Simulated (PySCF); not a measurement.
Gas-phase reaction: In2O + 6 C4H8 (isobutene) ⇌ 2 In(CH3)3 + 4 C4H6 (cyclic) + C2H5OH

Computed with PySCF and rigid-rotor harmonic-oscillator thermochemistry at 1 bar. † marks an energy on the PBE0/def2-TZVP geometry and frequencies; other levels use their own. CCSD(T) freezes the core. All species are closed-shell singlets. B3LYP is the form with VWN-RPA correlation. In: scalar-relativistic def2 core potential, no spin-orbit coupling. CCSD(T) isn't extrapolated to the basis-set limit.

| level | ΔH°(298 K), kJ |
|---|---|
| B3LYP/def2-TZVP† | … |
| BLYP/def2-TZVP† | … |
| CCSD(T)/def2-SVP† | 760 |
| HF/def2-TZVP† | … |
| PBE/def2-SVP | 701 |
| PBE/def2-TZVP† | … |
| PBE0/def2-TZVP | 662 |
| r2SCAN/def2-TZVP† | 716 |
| ωB97X-V/def2-TZVP† | 658 |

Task: Some entries are withheld; supply them.

Result: 
- B3LYP/def2-TZVP†, ΔH°(298 K), kJ: 770
- BLYP/def2-TZVP†, ΔH°(298 K), kJ: 793
- HF/def2-TZVP†, ΔH°(298 K), kJ: 771
- PBE/def2-TZVP†, ΔH°(298 K), kJ: 686
